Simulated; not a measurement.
Wavefunction ladder for C₂H₉BSi₂

```
atom    x (Å)    y (Å)    z (Å)
  B1   1.2816   0.8137   0.9969
 Si2   0.5213  -0.7118   0.1063
  C3   0.7125  -1.1591  -1.6970
  C4  -1.2652  -0.6123   0.6294
 Si5  -0.7840   1.2480   0.6362
  H6   1.1269   0.8532   2.1937
  H7   2.2384   1.3612   0.5323
  H8  -0.0342  -0.6273  -2.2947
  H9   0.5396  -2.2301  -1.8380
 H10   1.7078  -0.9114  -2.0677
 H11  -1.4609  -0.9344   1.6524
 H12  -2.0418  -0.9611  -0.0473
 H13  -1.2942   1.9784   1.8190
 H14  -1.2480   1.8930  -0.6214
```

Total charge 0; spin multiplicity 1. The bonds changed during the relaxation, so this is another structure than the one it started from. All single points use the PBE0-D4/def2-TZVP geometry. Frozen core, restricted reference. CBS rows extrapolate triple and quadruple zeta; past MP2 they add the triple-zeta difference.

| basis | HF (Eh) | MP2 corr. | CCSD corr. | (T) | CCSD(T) total |
| --- | --- | --- | --- | --- | --- |
| def2-TZVPP | -683.52442 | -0.71792 | -0.77785 | -0.03585 | -684.33812 |
| def2-QZVPP | -683.54681 | -0.76381 | – | – | – |
| CBS(def2) | -683.54990 | -0.79781 | -0.85774 | as TZ | -684.44349 |

Wall times of runs on this molecule (14 atoms): PBE0-D4/def2-TZVPP single point, 4.7 s; PBE0-D4/def2-TZVP relaxation, 39 s; MP2/def2-QZVPP single point, 39 s; CCSD(T)/def2-TZVPP single point, 16 min. They ran on 4 threads of Arm Neoverse V1. The hosts were shared, and the program was a development build.
